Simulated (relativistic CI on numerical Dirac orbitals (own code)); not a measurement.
Radial Dirac CI calculation of Tm³⁺.

Command:

```sh
python run_levels.py task.json out
```

Input:

```
atom Tm  Z=69  charge=3  electrons=66
nucleus A=169  rms_radius_fm=5.2256
hamiltonian dirac-coulomb  breit=on  qed=on  c_scale=1
orbitals kli  potential=per-configuration
slater_scale 1
correlation none
mixing on
grid step=0.0125 r_max=50.3
scf mixing=0.9 start=green max_iterations=150 tolerance=2e-08 node_fill=0.05
configurations
  [Xe] 4f12
end
```

Output:

```
SCF 1: [Xe] 4f12
 iter      energy (Ha)   residual   last orbital (Ha)
    1    -13525.458260   3.57e+00     -4.59598
    2    -13440.732396   6.17e+00     -1.58110
    3    -13571.578190   9.12e-01     -3.75622
    4    -13571.671201   9.02e-01     -3.25606
    5    -13572.758819   3.75e-01     -2.88108
    6    -13572.834975   2.55e-01     -2.71534
    7    -13572.867674   1.54e-01     -2.56740
    8    -13572.879614   2.58e-02     -2.42114
    9    -13572.878272   2.88e-02     -2.43651
   10    -13572.877550   1.96e-03     -2.39531
   11    -13572.877514   2.24e-03     -2.38954
   12    -13572.877956   1.29e-05     -2.39044
   13    -13572.877970   8.59e-05     -2.39047
   14    -13572.877952   1.11e-05     -2.39043
   15    -13572.877954   1.74e-06     -2.39043
   16    -13572.877954   1.22e-07     -2.39043
   17    -13572.877954   1.06e-08     -2.39043
orbital energies (Ha): 4p3/2 -13.1705  4d3/2 -8.1554  4d5/2 -7.8450  5s -3.4680  5p1/2 -2.6191  5p3/2 -2.3904  4f5/2 -1.7639  4f7/2 -1.7173
configuration averages (Ha): Dirac-Coulomb, Breit, QED
  4f12                        -13572.877954   13.451170    9.073857
levels: no., configuration, term, J, E (cm-1), weight
   1 4f12                   3H   6                0.0  0.99
   2 4f12                   3F   4             6728.9  0.53
   3 4f12                   3H   5             8144.2  1.00
   4 4f12                   3H   4            13049.2  0.59
   5 4f12                   3F   3            16114.9  1.00
   6 4f12                   3F   2            17462.6  0.85
   7 4f12                   1G   4            21469.2  0.58
   8 4f12                   1D   2            33773.3  0.59
   9 4f12                   1I   6            40306.3  0.99
  10 4f12                   3P   0            44323.2  0.96
  11 4f12                   3P   1            45005.6  1.00
  12 4f12                   3P   2            45561.0  0.72
  13 4f12                   1S   0            90417.8  0.96
lowest total energy -13550.445624 Ha
end: converged
```

Against the reference input this run has: SCF mixing 0.9. The reference run ends at -13550.445624 Ha with Breit and QED terms. The change (SCF mixing 0.9) leaves the energy and the levels as they were.

With so few configurations and no correlation, terms lie too far apart (by 10 to 50 % or more near neutrality), their order can be wrong, and levels of other configurations are missing.
